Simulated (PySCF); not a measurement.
C2H4BF3 (charge -1 and doublet state).
SMILES with atom numbers: `[BH2-:1][CH2:2][C:3]([F:4])([F:5])[F:6]` (hydrogens: H7, H8 on B1; H9, H10 on C2)

Cartesian coordinates in Å at the PBE0-D3(BJ)/def2-SVP level; atoms count from 1:
```
atom  x, y, z in Å
B1    -1.5609    0.2696   -0.0022
C2     0.0220    0.6373    0.0274
C3     0.9927   -0.4980   -0.0163
F4     0.8987   -1.2488   -1.1296
F5     2.2998   -0.0821    0.0106
F6     0.8861   -1.3447    1.0248
H7    -2.0769   -0.1489    1.0339
H8    -2.0524   -0.0593   -1.0817
H9     0.3077    1.2786   -0.8274
H10    0.2924    1.1992    0.9410
```

The hyperfine couplings belong to this conformer and change with its torsions.

The calculation used PySCF 2.14.0, UKS B3LYP, IGLO-III on B C F, pcH-1 on H, non-relativistic, mean-field spin-orbit, GIAO. Whether the extra electron is bound in the gas phase wasn't checked; a finite basis holds it in any case. The geometry's basis has no diffuse functions, a weakness for an anion. The SCF solution wasn't tested for stability.

The Mulliken spin populations are largest on B1 (+1.16) and C2 (-0.07). B1 is the only atom above +0.15. The angles at B1 add up to 354.4°, so it is nearly planar; its axial dipolar tensor and the negative couplings of its protons fit spin in a p orbital normal to that plane.

(1) How do the β-proton couplings of this frozen conformer go with θ, the angle between the C–H bond and the normal to the plane of the spin centre's three neighbours, both seen down the bond from centre to carbon?

Answers

(1) 
| β H | on | centre | θ (°) | cos²θ | a (G) |
| --- | --- | --- | --- | --- | --- |
| H9 | C2 | B1 | 59 | 0.26 | +8.70 |
| H10 | C2 | B1 | 60 | 0.26 | +8.51 |

Couplings in gauss use g_iso = 2.0025.

Run time: the PySCF run behind this (10 atoms in its input) needed 52 s (wall time) on one thread (processor not recorded).
